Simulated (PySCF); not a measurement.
CH6BClOSi (SMILES CB(Cl)O[SiH3]), singlet, geometry from GFN2-xTB. Base run: PySCF with PBE0/6-31G, polarisability.

Input for PySCF:
```python
from pyscf import gto, scf, dft
from pyscf.prop import polarizability

mol = gto.Mole()
mol.atom = '''
    B    -0.08425543    0.48813747    0.46312450
    Cl    0.97273340    1.83596209    0.12908138
    C    -1.04724495    0.56556599    1.72417900
    H    -1.65384700   -0.33028518    1.82622267
    H    -1.71616552    1.42088355    1.65415058
    H    -0.47938473    0.69607894    2.64310663
    O    -0.02290024   -0.53141964   -0.36083790
    Si   -0.32872363   -1.97119133   -1.03358433
    H    -1.35757894   -2.67099993   -0.25979468
    H     0.95276400   -2.66784369   -0.98329523
    H    -0.79217594   -1.64523684   -2.37858608
'''
mol.basis = '6-31g'
mol.verbose = 4
mol.build()

mf = dft.RKS(mol)
mf.xc = 'pbe0'
mf.kernel()
alpha = mf.Polarizability().polarizability()[2, 2]
print('alpha_zz =', alpha)
```

Problem. The base was run again with changes. Order these runs by alpha_zz (bohr³), lowest first: functional = lda,vwn | basis = STO-3G | basis = cc-pVDZ | basis = 6-31+G* | basis = 6-31G* | functional = pbe.

Solution. basis = STO-3G (alpha_zz (bohr³) 25.26), functional = pbe (alpha_zz (bohr³) 49.47), basis = 6-31G* (alpha_zz (bohr³) 49.81), functional = lda,vwn (alpha_zz (bohr³) 50.16), basis = cc-pVDZ (alpha_zz (bohr³) 54.98), basis = 6-31+G* (alpha_zz (bohr³) 58.30)

Finite-field rows take the second difference of the energy in a field along z; a small field with loose convergence shows SCF noise divided by the square of the field, and a large one adds hyperpolarisability.
